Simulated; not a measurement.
Results of a calculation; reference values are marked as such.
Problem. The table gives one normalised radial function P(r) = r R(r) of Bh4+ in [Hg] 5f14 6p5 6d3 7p1 (r in bohr). Code: a radial shooting solver on a logarithmic mesh with Libxc functionals. Model: scalar-relativistic Kohn-Sham, PBE, spin-polarised, spherical densities, point nucleus; open shells are filled with parallel spins first (spin-orbit coupling, left out, can overturn this in heavy ions).

r,P
0.001404,0.0000
0.002233,0.0000
0.00358,0.0000
0.00574,0.0001
0.009129,0.0003
0.01464,0.0016
0.02328,0.0076
0.03732,0.0339
0.05983,0.1258
0.09515,0.3498
0.1525,0.6434
0.2446,0.5065
0.3889,-0.4128
0.6236,-1.2006
0.9917,-0.9330
1.59,-0.3235
2.549,-0.0456
4.054,-0.0017
6.499,0.0000

Which n and l does it have? It may be an empty orbital.

Solution. n = 5, l = 3: the number of nodes gives n - l - 1 = 1, the rise at small r (about r^(l+1), flatter next to the nucleus through relativity) gives l, and the extent must fit the shell. The curve is that of 5f down; the table hardly tells the two spins apart. 5f down: eigenvalue -84.514 eV, 1 radial node at r = 0.326 bohr, <r> = 0.817 bohr, 90 % of the charge inside 1.25 bohr.

The calculation behind this needed 0.53 s of wall time on one thread (processor not recorded).
